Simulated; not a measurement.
Consider the redistribution: `C[CH2][AlH][OH]` + `CS[SiH3]` → `C[CH2][AlH2]` + `OCS[SiH3]`.

Program: an electronic-structure code. Geometries: PBE0-D4/def2-TZVP. ΔE: electronic, gas phase. CCSD(T)/CBS adds triple-zeta CCSD(T) − MP2 to the extrapolated MP2 energy (def2 sets, frozen cores). DFT in def2-TZVPP. B3LYP here is the variant with VWN-RPA as its local correlation; programs differ in this. HSE06 is defined as in plane-wave codes. Each species was taken in one conformer, which may not be the lowest.

```csv
level,ΔE (kJ/mol),difference from CCSD(T)/CBS
LDA (SPW92),212.3,-20.2
PBE-D4,215.5,-17.0
BLYP-D4,222.6,-9.9
r2SCAN-D4,228.4,-4.1
B97M-V,219.2,-13.3
PBE0-D4,219.9,-12.6
B3LYP-D4,226.5,-6.0
r2SCANh-D4,229.2,-3.3
r2SCAN0-D4,230.0,-2.5
HSE06-D4,219.5,-13.0
BHLYP-D4,231.1,-1.4
CAM-B3LYP-D4,229.0,-3.5
ωB97X-V,223.3,-9.2
ωB97M-V,227.6,-4.9
B2PLYP,233.1,0.6
PBE-QIDH,229.4,-3.1
PBE,216.4,-16.1
BLYP,225.0,-7.5
r2SCAN,228.6,-3.9
PBE0,220.6,-11.9
B3LYP,228.0,-4.5
HSE06,220.2,-12.3
BHLYP,231.9,-0.6
CAM-B3LYP,229.7,-2.8
LC-ωPBE,227.3,-5.2
RPA@PBE/def2-TZVPP,221.6,-10.9
HF/def2-SVP,216.6,-15.9
MP2/def2-SVP,225.1,-7.4
CCSD/def2-SVP,217.4,-15.1
CCSD(T)/def2-SVP,215.2,-17.3
HF/def2-TZVPP,229.1,-3.4
MP2/def2-TZVPP,239.5,7.0
SCS-MP2/def2-TZVPP,235.1,2.6
CCSD/def2-TZVPP,231.5,-1.0
CCSD(T)/def2-TZVPP,229.9,-2.6
MP2/def2-QZVPP,241.3,8.8
SCS-MP2/def2-QZVPP,237.1,4.6
HF/CBS(def2),230.2,-2.3
MP2/CBS(def2),242.1,9.6
CCSD/CBS(def2),234.1,1.6
CCSD(T)/CBS,232.5,0
```

Largest T1 diagnostic among the species: 0.012.

Leaving LDA and LC-ωPBE aside and taking each functional with its dispersion term where it has one, the values, not all of them listed here, spread over 21.2 kJ/mol, from revPBE-D4 to B2PLYP. LDA lies −4.1 kJ/mol from PBE without D4. From BLYP to BHLYP (50 % exact exchange), in def2-TZVPP and without D4, ΔE moves by +6.9 kJ/mol.

CCSD(T)/CBS has its own doubt, a few kJ/mol and more with outer-core shells, so smaller differences from it don't rank the levels.

Wall times of runs on species here (9 to 11 atoms): revPBE-D4/def2-TZVPP single point (4 runs), 0.9 to 3 s each; BHLYP-D4/def2-TZVPP single point (4 runs), 1.2 to 4.4 s each; r2SCANh-D4/def2-TZVPP single point (4 runs), 2.2 to 7 s each; r2SCAN-D4/def2-TZVPP single point (4 runs), 2.2 to 7 s each; wB97M-V/def2-TZVPP single point (4 runs), 4.9 to 17 s each; PBE0-D4/def2-TZVP vibrational analysis (4 runs), 39 s to 3 min each. They ran on 2 to 4 threads of Arm Neoverse V1 or Arm Neoverse V2 (where recorded). Some hosts were shared with other jobs. The program was a development build.
